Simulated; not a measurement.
The geometry has D13h symmetry (within 0.05 Å) and had no frequency check at the DFT level, so a distortion to lower symmetry isn't ruled out.

Species: cyclo[26]carbon `c1c#cc#cc#cc#cc#cc#cc#cc#cc#cc#cc#cc#cc#1` (charge 0, multiplicity 1).

**Question.** Give a relaxed geometry from CAM-B3LYP-D3(BJ)/def2-SVP.

**Answer.** the end point of this relaxation (outside a Z-matrix the atoms follow the SMILES, hydrogens last).
Cartesian coordinates (Å) in one orientation:
```xyz
26

C     -5.199     1.285    -0.006
C     -4.720     2.555    -0.004
C     -4.007     3.553    -0.003
C     -2.992     4.455    -0.002
C     -1.896     5.007    -0.001
C     -0.579     5.334     0.000
C      0.648     5.314     0.002
C      1.967     4.991     0.003
C      3.044     4.404     0.005
C      4.061     3.505     0.005
C      4.744     2.485     0.005
C      5.226     1.216     0.005
C      5.357    -0.003     0.006
C      5.194    -1.351     0.006
C      4.742    -2.492     0.005
C      3.971    -3.609     0.002
C      3.040    -4.409     0.001
C      1.838    -5.040     0.001
C      0.643    -5.315     0.001
C     -0.715    -5.316    -0.001
C     -1.901    -5.004    -0.003
C     -3.104    -4.375    -0.005
C     -4.010    -3.548    -0.005
C     -4.783    -2.432    -0.005
C     -5.200    -1.278    -0.006
C     -5.366     0.069    -0.006
```
